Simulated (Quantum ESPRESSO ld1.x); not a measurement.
Am92+, 3 electrons, occupied as [He] 2s1. Method: scalar-relativistic Kohn-Sham, LDA (Slater exchange, VWN5 correlation), spin-polarised, spherical densities, point nucleus; open shells are filled with parallel spins first; computed with ld1.x of Quantum ESPRESSO 7.5. Some entries of the table are withheld. Estimate them.

| orbital | occ. | eigenvalue (hartree) | <1/r> (bohr^-1) | <r> (bohr) |
|---|---|---|---|---|
| 1s up | 1 | (1) | 131.0 | 0.01294 |
| 1s down | 1 | (2) | 131.0 | 0.01294 |
| 2s up | 1 | -1304.58 | 32.13 | (3) |
| 2s down | 0 | -1298.86 | 32.12 | (4) |

Answer. 
(1) 1s up eigenvalue (hartree): -5116.21
(2) 1s down eigenvalue (hartree): -5114.60
(3) 2s up <r> (bohr): 0.05256
(4) 2s down <r> (bohr): 0.05259

Run time: the calculation behind this needed 0.68 s on one thread (processor not recorded).
